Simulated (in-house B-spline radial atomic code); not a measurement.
Ra III (Ra2+): [Xe] 4f14 5d10 6s2 6p6

Computed with a radial B-spline atomic code at the basis-set limit: Dirac-Kohn-Sham LDA VWN5, spherical fractional occupations, Fermi nucleus of rms radius 5.7211 fm.

Screening seen three ways: the hydrogenic charge with the same mean radius, Z_r = [3n² - l(l+1)]/(2<r>), the one with the same energy, Z_e = n√(-2ε), and Slater's rules. Values are occupation-weighted means over j. An effective charge above Z reflects the relativistic contraction of the inner shells.

```json
{"shell": "1s", "electrons": "2", "ε (eV)": "-103830", "<r> (bohr)": "0.01458", "Z_r": "102.90", "Z_e": "87.36", "Slater": "87.70"}
{"shell": "2s", "electrons": "2", "ε (eV)": "-19076", "<r> (bohr)": "0.0605", "Z_r": "99.17", "Z_e": "74.89", "Slater": "83.85"}
{"shell": "2p", "electrons": "6", "ε (eV)": "-16340", "<r> (bohr)": "0.05568", "Z_r": "89.80", "Z_e": "69.31", "Slater": "83.85"}
{"shell": "3s", "electrons": "2", "ε (eV)": "-4740.2", "<r> (bohr)": "0.1573", "Z_r": "85.80", "Z_e": "56.00", "Slater": "76.75"}
{"shell": "3p", "electrons": "6", "ε (eV)": "-3957.5", "<r> (bohr)": "0.1598", "Z_r": "78.24", "Z_e": "51.16", "Slater": "76.75"}
{"shell": "3d", "electrons": "10", "ε (eV)": "-3120.2", "<r> (bohr)": "0.1463", "Z_r": "71.77", "Z_e": "45.43", "Slater": "66.85"}
{"shell": "4s", "electrons": "2", "ε (eV)": "-1171.1", "<r> (bohr)": "0.344", "Z_r": "69.76", "Z_e": "37.11", "Slater": "60.25"}
{"shell": "4p", "electrons": "6", "ε (eV)": "-911.05", "<r> (bohr)": "0.367", "Z_r": "62.68", "Z_e": "32.73", "Slater": "60.25"}
{"shell": "4d", "electrons": "10", "ε (eV)": "-602.43", "<r> (bohr)": "0.3847", "Z_r": "54.59", "Z_e": "26.62", "Slater": "48.85"}
{"shell": "4f", "electrons": "14", "ε (eV)": "-283.94", "<r> (bohr)": "0.3883", "Z_r": "46.36", "Z_e": "18.27", "Slater": "37.45"}
{"shell": "5s", "electrons": "2", "ε (eV)": "-253.64", "<r> (bohr)": "0.7321", "Z_r": "51.22", "Z_e": "21.59", "Slater": "30.35"}
{"shell": "5p", "electrons": "6", "ε (eV)": "-174.61", "<r> (bohr)": "0.8221", "Z_r": "44.40", "Z_e": "17.91", "Slater": "30.35"}
{"shell": "5d", "electrons": "10", "ε (eV)": "-81.312", "<r> (bohr)": "0.9979", "Z_r": "34.57", "Z_e": "12.22", "Slater": "16.85"}
{"shell": "6s", "electrons": "2", "ε (eV)": "-47.256", "<r> (bohr)": "1.67", "Z_r": "32.33", "Z_e": "11.18", "Slater": "10.25"}
{"shell": "6p", "electrons": "6", "ε (eV)": "-29.243", "<r> (bohr)": "2.052", "Z_r": "25.83", "Z_e": "8.80", "Slater": "10.25"}
```

The least bound orbital is 6p3/2 at -27.29 eV, and it is also the most diffuse (<r> = 2.131 bohr).

Spin-orbit splittings of the orbital energies (j = l + 1/2 above j = l - 1/2 when positive): 2p 3072 eV, 3p 699.1 eV, 3d 145.1 eV, 4p 178.2 eV, 4d 33.12 eV, 4f 8.236 eV, 5p 39.39 eV, 5d 5.584 eV, 6p 5.859 eV.

For the 1s electron the small component carries 11.5 % of the norm, the zero-frequency Breit interaction raises the level by 437.3 eV, self-energy by 292.7 eV, and vacuum polarisation lowers it by 68.47 eV.

Cost: the run behind this took 3.2 s on one thread (processor not recorded).
